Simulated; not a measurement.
Consider the formal exchange of groups at the Si–Si bond: `O=C1C[SiH]1[SiH2]O` + SiH₄ → `O=C1C[SiH]1[SiH3]` + `O[SiH3]`.

Program: an electronic-structure code. Geometries: PBE0-D4/def2-TZVP. ΔE: electronic, gas phase. CCSD(T)/CBS adds triple-zeta CCSD(T) − MP2 to the extrapolated MP2 energy (def2 sets, frozen cores). This one scheme is used for every species. Functionals use def2-TZVPP. Each species was taken in one conformer, which may not be the lowest.

```tsv
level	ΔE (kJ/mol)
PBE-D4	-3.2
r2SCAN-D4	-4.8
ωB97X-V	-4.3
ωB97M-V	-4.4
SCS-MP2/def2-TZVPP	-5.9
CCSD(T)/def2-TZVPP	-5.1
MP2/def2-QZVPP	-6.3
HF/CBS(def2)	-6.5
```

Q: What does CCSD(T)/CBS give? (An estimate is asked.)

A: the program gave: -5.5 kJ/mol. The listed levels differ from it by 2.3, 0.7, 1.2, 1.1, -0.4, 0.4, -0.8, -1.0 kJ/mol.

Largest T1 diagnostic among the species: 0.017.

CCSD(T)/CBS has its own doubt, a few kJ/mol and more with outer-core shells, so smaller differences from it don't rank the levels.

Wall-clock times of runs on species here (5 to 12 atoms): PBE-D4/def2-TZVPP single point (4 runs), 0.6 to 3.1 s each; CCSD(T)/def2-TZVPP single point (4 runs), 1 s to 4.5 min each. They ran on 2 to 4 threads of Arm Neoverse V2 (where recorded). Some hosts were shared with other jobs. The program was a development build.
